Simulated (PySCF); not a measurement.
Isomers of C7H10O2S, from PySCF, PBE0-D3(BJ)/def2-SVP geometry optimisation, gas phase. One conformer each, no zero-point energy, no frequencies.

Question: Which is lower in electronic energy at this level?
A. `[CH3:1][CH2:2][CH2:3][C:4]1=[CH:5][CH:6]=[CH:7][S:8]1(=[O:9])=[O:10]` with C1–C2–C3–C4 -57°, C2–C3–C4–C5 128°: A = 1795, B = 1020, C = 870.1 MHz, dipole 4.30 D
B. `[CH2:1]=[CH:2][C:3]1=[CH:4][CH2:5][CH2:6][CH2:7][S:8]1(=[O:9])=[O:10]` with C1–C2–C3–C4 176°, C3–C4–C5–C6 12°, C4–C5–C6–C7 -47°, C5–C6–C7–S8 68°, C6–C7–S8–O9 -166°: A = 1786, B = 1155, C = 836.0 MHz, dipole 5.01 D

Answer: B. That is `C=CC1=CCCCS1(=O)=O`, 6.5 kcal/mol below the other.

| SMILES | mapped SMILES | E (Eh) | relative (kcal/mol) | relative (kJ/mol) | dipole (D) |
| --- | --- | --- | --- | --- | --- |
| C=CC1=CCCCS1(=O)=O | [CH2:1]=[CH:2][C:3]1=[CH:4][CH2:5][CH2:6][CH2:7][S:8]1(=[O:9])=[O:10] | -820.26676 | 0.0 | 0.0 | 5.01 |
| CCCC1=CC=CS1(=O)=O | [CH3:1][CH2:2][CH2:3][C:4]1=[CH:5][CH:6]=[CH:7][S:8]1(=[O:9])=[O:10] | -820.25634 | 6.5 | 27.4 | 4.30 |

Run times: of two timed runs behind this (PBE0-D3(BJ)/def2-SVP geometry optimisation; inputs of 20 atoms), the shorter took 2.5 min of wall time and the longer 6.6 min, on one thread (processor not recorded).
